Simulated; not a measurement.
Basis sets compared for mer-MoBr3(py)3 (C15H15Br3MoN3). Charge 0, multiplicity 4. Geometry r2SCAN-D4/def2-SVP. The program on 2 threads of AMD EPYC 7R13 on a shared host and a share (18 GiB) of an NVIDIA H100 80GB HBM3; times are rough, and most runs start from earlier orbitals.

```xyz
37

Mo   -0.602   -0.542    0.755
Br    1.209   -2.380    0.678
Br   -2.261    1.431    0.640
Br   -1.982   -1.782    2.483
N     0.606    0.543   -0.758
C     0.020    1.117   -1.831
C     0.746    1.795   -2.806
C     2.131    1.910   -2.666
C     2.737    1.326   -1.551
C     1.947    0.646   -0.628
H    -1.069    1.036   -1.879
H     0.220    2.234   -3.658
H     2.727    2.444   -3.411
H     3.817    1.384   -1.392
H     2.383    0.140    0.238
N    -1.689   -1.528   -0.879
C    -1.041   -2.069   -1.932
C    -1.711   -2.687   -2.984
C    -3.105   -2.760   -2.947
C    -3.775   -2.209   -1.853
C    -3.038   -1.601   -0.841
H     0.051   -2.016   -1.897
H    -1.137   -3.110   -3.811
H    -3.660   -3.245   -3.756
H    -4.864   -2.247   -1.773
H    -3.514   -1.155    0.035
N     0.528    0.483    2.334
C     0.754    1.813    2.288
C     1.475    2.481    3.273
C     1.977    1.755    4.355
C     1.735    0.380    4.407
C     1.011   -0.221    3.381
H     0.312    2.343    1.440
H     1.628    3.560    3.189
H     2.542    2.252    5.149
H     2.099   -0.232    5.235
H     0.794   -1.292    3.374
```

In the def2 sets Mo takes a core potential; there is no spin–orbit coupling. Single mean-field runs in def2-SVP, def2-TZVP are fitted with def2-universal-jkfit.

Binding counts from free atoms (Mo septet, Br doublet, N quartet, C triplet, H doublet) in the same basis, without a counterpoise term.

```tsv
level	functions	energy (Eh)	HOMO (eV)	LUMO (eV)	binding per atom (eV)	wall time
PBE-D4/def2-SVP	454	-8532.3076	-3.90	-3.13	5.03	14 s
PBE0-D4/def2-SVP	454	-8532.5953	-5.23	-2.25	4.90	21 s
```

Q: Estimate the rows for PBE-D4/def2-TZVP, PBE0-D4/def2-TZVP.

A: 
| level | functions | energy (Eh) | HOMO (eV) | LUMO (eV) | binding per atom (eV) | wall time |
| --- | --- | --- | --- | --- | --- | --- |
| PBE-D4/def2-TZVP | 832 | -8534.0513 | -4.06 | -3.25 | 4.95 | 15 s |
| PBE0-D4/def2-TZVP | 832 | -8534.3304 | -5.35 | -2.32 | 4.83 | 24 s |
